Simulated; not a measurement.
Neutral tennessine, configuration [Rn] 5f14 6d10 7s2 7p5 (a chosen configuration; the ground configuration is not known).

All-electron calculation, Dirac Kohn-Sham, LDA (Slater exchange, Perdew-Wang correlation), spin-unpolarised, spherical densities, point nucleus; open shells are shared between the two j in proportion to 2j + 1. Program: a radial shooting solver on a logarithmic mesh with Libxc functionals.

Energy parts (hartree):
| part | energy |
|---|---|
| total | -53812.0758 |
| kinetic | 84967.6406 |
| electron-nucleus | -156772.0246 |
| Hartree | 18741.8780 |
| exchange-correlation | -749.5699 |

Orbitals (lengths in bohr, moments of r in powers of bohr):
orbital,occ.,eigenvalue (hartree),<r^2>,<1/r>
1s1/2,2,-8046.813,0.0001164,222.2
2s1/2,2,-1675.127,0.001644,60.52
2p1/2,2,-1622.479,0.001043,59.86
2p3/2,4,-1101.891,0.002199,30.30
3s1/2,2,-453.2980,0.01108,20.56
3p1/2,2,-430.5888,0.009663,20.29
3p3/2,4,-303.4940,0.01571,12.42
3d3/2,4,-273.3652,0.01143,12.32
3d5/2,6,-253.2649,0.01292,11.32
4s1/2,2,-132.7207,0.04996,8.575
4p1/2,2,-122.0836,0.04847,8.397
4p3/2,4,-85.30504,0.07250,5.739
4d3/2,4,-70.50222,0.06821,5.574
4d5/2,6,-64.96252,0.07476,5.213
4f5/2,6,-45.59490,0.06298,5.008
4f7/2,8,-43.94080,0.06581,4.874
5s1/2,2,-36.36378,0.1901,3.939
5p1/2,2,-31.62335,0.1967,3.799
5p3/2,4,-20.69648,0.2891,2.773
5d3/2,4,-14.32284,0.3194,2.578
5d5/2,6,-12.85448,0.3499,2.427
6s1/2,2,-7.61582,0.7453,1.783
6p1/2,2,-5.82464,0.8356,1.660
5f5/2,6,-5.22099,0.4446,2.091
5f7/2,8,-4.88490,0.4655,2.036
6p3/2,4,-3.26760,1.306,1.230
6d3/2,4,-1.25312,1.945,0.9995
6d5/2,6,-1.02266,2.220,0.9296
7s1/2,2,-0.91066,3.900,0.7087
7p1/2,1.66667,-0.47079,5.488,0.5930
7p3/2,3.33333,-0.18249,11.35,0.4007

The highest occupied level is 7p3/2 at -4.966 eV. Summed over all electrons, <r^2> = 98.32 bohr^2, which gives a Langevin (diamagnetic) susceptibility term of -77.9 x 10^-6 cm^3/mol.

Timing: the run behind this took 0.22 s of wall time on one thread (processor not recorded).
